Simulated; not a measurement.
Values are calculated unless marked as measured or tabulated.
All-electron atom: the dubnium ion Db6+ in [Rn] 5f13 (the NIST ground configuration).

Code: a radial shooting solver on a logarithmic mesh with Libxc functionals. Model: non-relativistic Kohn-Sham, r2SCAN, spin-polarised, spherical densities, point nucleus; open shells are filled with parallel spins first (spin-orbit coupling, left out, can overturn this in heavy ions); meta-GGA in the generalised Kohn-Sham scheme; relativity is left out, which matters for an element this heavy.

Energy parts (hartree):
total: -35122.9318
kinetic: 35116.9317
electron-nucleus: -83059.5705
Hartree: 13358.9977
exchange-correlation: -539.2907

Orbitals (lengths in bohr, moments of r in powers of bohr; <r^-3> diverges for s and p1/2; r(max) is where P^2 peaks; r(90%) holds 90 % of the orbital's charge):
orbital  occ.  eigenvalue (hartree)    r(max)  r(90%)  <r^-3>      <r^2>
1s up       1             -4864.814  0.009559  0.0256       -  0.0002766
1s down     1             -4864.814  0.009559  0.0256       -  0.0002766
2s up       1             -870.2909   0.05151  0.0917       -   0.004204
2s down     1             -870.2902   0.05151  0.0917       -   0.004204
2p up       3             -845.5576   0.03982  0.0813   42500   0.003077
2p down     3             -845.5571   0.03982  0.0813   42500   0.003077
3s up       1             -231.5361    0.1380   0.215       -    0.02481
3s down     1             -231.5204    0.1380   0.215       -    0.02481
3p up       3             -219.1063    0.1290   0.207    9915    0.02250
3p down     3             -219.0922    0.1290   0.207    9916    0.02250
3d up       5             -195.8992    0.1001   0.185    1827    0.01682
3d down     5             -195.8893    0.1001   0.185    1827    0.01682
4s up       1             -64.83565    0.2957   0.436       -     0.1061
4s down     1             -64.83344    0.2957   0.436       -     0.1061
4p up       3             -58.80240    0.2914   0.437    2742     0.1052
4p down     3             -58.79946    0.2914   0.437    2742     0.1051
4d up       5             -47.50084    0.2777   0.436   472.1     0.1012
4d down     5             -47.49589    0.2777   0.436   472.0     0.1012
4f up       7             -31.68770    0.2301   0.421   130.2    0.08842
4f down     7             -31.67740    0.2302   0.421   130.2    0.08841
5s up       1             -16.90284    0.5883   0.860       -     0.4194
5s down     1             -16.86525    0.5881   0.860       -     0.4192
5p up       3             -14.34874    0.5999   0.893   720.5     0.4464
5p down     3             -14.31041    0.5997   0.893   721.2     0.4463
5d up       5              -9.76227    0.6262   0.976   108.8     0.5191
5d down     5              -9.72301    0.6259   0.976   108.9     0.5191
6s up       1              -4.51336     1.220    1.84       -      1.902
6s down     1              -4.49773     1.222    1.84       -      1.911
5f up       7              -4.11210    0.6918    1.25   20.54     0.7888
5f down     6              -4.07510    0.6918    1.25   20.50     0.7922
6p up       3              -3.70585     1.304    2.00   133.3      2.222
6p down     3              -3.69379     1.306    2.00   132.0      2.233

The highest occupied level is 6p down at -100.51 eV. The spin density at the nucleus is 0.262 e/bohr^3 (1s 0.000, 2s -0.122, 3s -0.472, 4s 0.075, 5s -0.711, 6s 1.493). For comparison, the ionisation energy in NIST's Atomic Spectra Database is 99 eV (theoretical). In exact Kohn-Sham theory the highest level is minus the ionisation energy, but local and semilocal functionals leave it too shallow, through self-interaction and a potential that decays too fast; potentials with the right tail come closer. The electron density at the nucleus is 8.392e+05 e/bohr^3. Virial ratio -V/T = 2.00017. Summed over all electrons, <r^2> = 39.63 bohr^2, which gives a Langevin (diamagnetic) susceptibility term of -31.4 x 10^-6 cm^3/mol. The density falls to 0.001 e/bohr^3 at r = 2.90 bohr.

Timing: the calculation behind this took 0.29 s on one thread (processor not recorded).
